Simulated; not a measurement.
Cost against result

Saddle point of CH4BBrS, closed shell (CH₄BBrS ([CH3][B]([SH])[Br]) → CH₃BS ([CH3][B][S]) + HBr; bonds formed: Br2–H4; bonds broken: B1–Br2, S3–H4), PBE0-D4/def2-TZVP structure:

```
8
angstrom
B -0.5459 -0.0801 -0.0281
Br 0.6607 -0.8896 -2.0872
S -2.1097 -0.4844 -0.4848
H -0.9387 -0.8934 -1.6735
C 0.5327 0.4814 0.8946
H 0.0679 0.8506 1.8138
H 1.0683 1.3031 0.4135
H 1.2649 -0.2876 1.1517
```

Barriers are electronic and count from the start structure reached by relaxing down the imaginary mode.

Basis: as named in each row; cores frozen in the correlated methods. Filled d shells of the heavier atoms are correlated. The def2 sets are not built for correlating such inner shells, so the correlated values are less sure here. B3LYP uses VWN-RPA correlation. Extrapolation: Hartree–Fock as exp(−7.88 √X), correlation as X^−2.97.

Times are rough, for one single point on 4 threads of a shared host (Intel Xeon).

The estimate by CCSD(T) at an estimated basis limit (MP2 extrapolated from triple and quadruple zeta, plus CCSD(T) − MP2 in triple zeta) is 186.6 kJ/mol.

```tsv
method	basis	time (s)	barrier (kJ/mol)	method less estimate
HF	STO-3G	under 1	384.7	198.1
PBE-D4	STO-3G	under 1	245.5	58.9
SPW92	def2-SVP	1	151.9	-34.7
PBE-D4	def2-SVP	2	156.7	-29.9
B3LYP-D4	6-31G	2	176.9	-9.8
PBE0-D4	def2-SVP	2	179.4	-7.2
SPW92	def2-TZVPP	3	150.1	-36.5
PBE-D4	def2-TZVPP	4	154.3	-32.3
BLYP-D4	def2-TZVPP	4	155.5	-31.1
BHLYP-D4	def2-TZVPP	5	199.1	12.5
B3LYP-D4	def2-TZVPP	5	173.8	-12.8
PBE0-D4	def2-TZVPP	6	175.8	-10.8
r2SCAN-D4	def2-TZVPP	6	165.9	-20.7
CAM-B3LYP-D4	def2-TZVPP	6	189.3	2.7
RPA on PBE	def2-TZVPP	6	188.1	1.5
wB97M-V	def2-SVP	6	188.9	2.3
CCSD(T)	def2-SVP	8	199.9	13.2
r2SCAN0-D4	def2-TZVPP	8	181.1	-5.5
B2PLYP	def2-TZVPP	9	180.3	-6.3
PBE-QIDH	def2-TZVPP	9	189.8	3.2
B97M-V	def2-TZVPP	11	178.6	-8.0
wB97X-V	def2-TZVPP	11	197.5	10.9
wB97M-V	def2-TZVPP	12	186.7	0.1
MP2	def2-QZVPP	34	181.8	-4.8
CCSD(T)	def2-TZVPP	110	189.8	3.2
```

All methods are single points on the PBE0-D4 structures.

T1 diagnostic: at most 0.014.

Labels in which every atom is bracketed show which atoms are joined, not bond orders.
